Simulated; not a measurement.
Reactions of CH₇AlBFGe (`C[B]([GeH3])[AlH][F]`).

Isolated molecules relaxed with PBE0-D4/def2-TZVP; ΔE leaves out vibrations. CCSD(T)/CBS adds triple-zeta CCSD(T) − MP2 to the extrapolated MP2 energy (def2 sets, frozen cores). This one scheme is used for every species. Functionals use def2-TZVPP. For Br, Ge outer-core shells are correlated without core-valence functions, which leaves a few kJ/mol of doubt a bond. Scalar relativity is left out up to krypton. Each species was taken in one conformer, which may not be the lowest.

```json
{"reaction": "`C[B]([GeH3])[AlH][F]` + HCl → `C[B](Cl)[GeH3]` + `[F][AlH2]`", "ωB97X-V (kJ/mol)": "-128", "ωB97M-V (kJ/mol)": "-132", "MP2/CBS(def2) (kJ/mol)": "-136", "HF/CBS(def2) (kJ/mol)": "-135", "CCSD(T)/CBS(def2) (kJ/mol)": "-125"}
{"reaction": "`C[B]([GeH3])[AlH][F]` + `BNC` → `C[BH][AlH][F]` + `CN[BH][GeH3]`", "ωB97X-V (kJ/mol)": "5", "ωB97M-V (kJ/mol)": "6", "MP2/CBS(def2) (kJ/mol)": "7", "HF/CBS(def2) (kJ/mol)": "6", "CCSD(T)/CBS(def2) (kJ/mol)": "7"}
{"reaction": "`C[B]([GeH3])[AlH][F]` + H–F → `C[B](F)[GeH3]` + `[F][AlH2]`", "ωB97X-V (kJ/mol)": "-178", "ωB97M-V (kJ/mol)": "-180", "MP2/CBS(def2) (kJ/mol)": "-167", "HF/CBS(def2) (kJ/mol)": "-197", "CCSD(T)/CBS(def2) (kJ/mol)": "-165"}
{"reaction": "`C[B]([GeH3])[AlH][F]` + H₂ → `C[BH][AlH][F]` + GeH₄", "ωB97X-V (kJ/mol)": "-25", "ωB97M-V (kJ/mol)": "-24", "MP2/CBS(def2) (kJ/mol)": "-12", "HF/CBS(def2) (kJ/mol)": "-57", "CCSD(T)/CBS(def2) (kJ/mol)": "-16"}
{"reaction": "`C[B]([GeH3])[AlH][F]` + `CBF` → `FB[CH2][GeH3]` + `C[BH][AlH][F]`", "ωB97X-V (kJ/mol)": "3", "ωB97M-V (kJ/mol)": "2", "MP2/CBS(def2) (kJ/mol)": "0", "HF/CBS(def2) (kJ/mol)": "-7", "CCSD(T)/CBS(def2) (kJ/mol)": "4"}
{"reaction": "`C[B]([GeH3])[AlH][F]` + HBr → `[F][AlH][Br]` + `C[BH][GeH3]`", "ωB97X-V (kJ/mol)": "-188", "ωB97M-V (kJ/mol)": "-192", "MP2/CBS(def2) (kJ/mol)": "-200", "HF/CBS(def2) (kJ/mol)": "-213", "CCSD(T)/CBS(def2) (kJ/mol)": "-190"}
{"reaction": "`C[B]([GeH3])[AlH][F]` + `CN[SiH3]` → `C[N]([SiH3])[AlH][F]` + `C[BH][GeH3]`", "ωB97X-V (kJ/mol)": "-124", "ωB97M-V (kJ/mol)": "-129", "MP2/CBS(def2) (kJ/mol)": "-135", "HF/CBS(def2) (kJ/mol)": "-132", "CCSD(T)/CBS(def2) (kJ/mol)": "-127"}
{"reaction": "`C[B]([GeH3])[AlH][F]` + `C[BH][AlH2]` → `C[B]([AlH2])[GeH3]` + `C[BH][AlH][F]`", "ωB97X-V (kJ/mol)": "-1", "ωB97M-V (kJ/mol)": "-2", "MP2/CBS(def2) (kJ/mol)": "-2", "HF/CBS(def2) (kJ/mol)": "-1", "CCSD(T)/CBS(def2) (kJ/mol)": "-2"}
```

Largest T1 diagnostic: 0.013, for `CN[BH][GeH3]`.

Wall times of runs on species here (2 to 12 atoms): PBE0-D4/def2-TZVPP single point (20 runs), 0.05 to 6 s each; B97M-V/def2-TZVPP single point (17 runs), 0.15 to 15 s each; wB97X-V/def2-TZVPP single point (20 runs), 0.15 to 14 s each; PBE0-D4/def2-TZVP relaxation (20 runs), 0.15 s to 2.6 min each; CCSD(T)/def2-TZVPP single point (20 runs), 0.1 s to 8.8 min each; PBE0-D4/def2-TZVP vibrational analysis (17 runs), 0.15 s to 4.2 min each. They ran on 2 to 4 threads of various AMD EPYC, Arm Neoverse and Intel Xeon processors (where recorded). Some hosts were shared with other jobs. The program was a development build.
